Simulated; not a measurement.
Bk, 97 electrons, occupied as [Xe] 4f14 5d10 5f9 6s1.75 6p6 7s2 6f0.25 (fractional occupations, a model configuration). All-electron calculation, scalar-relativistic Kohn-Sham, exchange-only LDA, spin-unpolarised, spherical densities, finite nucleus; Fermi nuclear charge, rms radius 5.82 fm (estimated from 0.836 A^(1/3) + 0.57 fm). Program: a radial shooting solver on a logarithmic mesh with Libxc functionals.

Local quantities along the radius. ELF = 1/(1 + alpha^2) is the electron localisation function; alpha = (tau - tau_W)/tau_unif compares the Pauli kinetic energy density with that of the uniform gas. tau is taken from the large components.

| r (bohr) | ELF | alpha |
|---|---|---|
| 0.00115 | 1.000 | 0.02191 |
| 0.001715 | 0.999 | 0.02879 |
| 0.002559 | 0.998 | 0.04174 |
| 0.003817 | 0.995 | 0.06932 |
| 0.005695 | 0.981 | 0.1384 |
| 0.008496 | 0.895 | 0.3424 |
| 0.01267 | 0.541 | 0.9217 |
| 0.01891 | 0.341 | 1.390 |
| 0.02821 | 0.622 | 0.7797 |
| 0.04208 | 0.727 | 0.6121 |
| 0.06277 | 0.385 | 1.265 |
| 0.09365 | 0.572 | 0.8651 |
| 0.1397 | 0.609 | 0.8019 |
| 0.2084 | 0.379 | 1.280 |
| 0.3109 | 0.709 | 0.6410 |
| 0.4638 | 0.301 | 1.524 |
| 0.692 | 0.638 | 0.7537 |
| 1.032 | 0.423 | 1.168 |
| 1.54 | 0.504 | 0.9926 |
| 2.297 | 0.268 | 1.653 |
| 3.427 | 0.219 | 1.886 |
| 5.113 | 0.785 | 0.5232 |
| 7.628 | 0.851 | 0.4191 |
| 11.38 | 0.002 | 23.05 |
| 25.32 | 0.000 | 171.2 |
| 37.78 | 0.001 | 36.60 |
| 56.36 | 0.002 | 21.02 |
| 84.08 | 0.000 | 88.83 |

On this mesh the ELF has minima near r = 0.019, 0.077, 0.17, 0.46, 1.0, 2.8 bohr, which separate the shells, and maxima near 0.034 (0.73), 0.11 (0.70), 0.31 (0.71), 0.69 (0.64), 1.5 (0.50), 6.2 (0.87).

The run behind this took 0.32 s of wall time on one thread of Intel Xeon Platinum 8259CL. The host was shared with other jobs, which can slow a run.
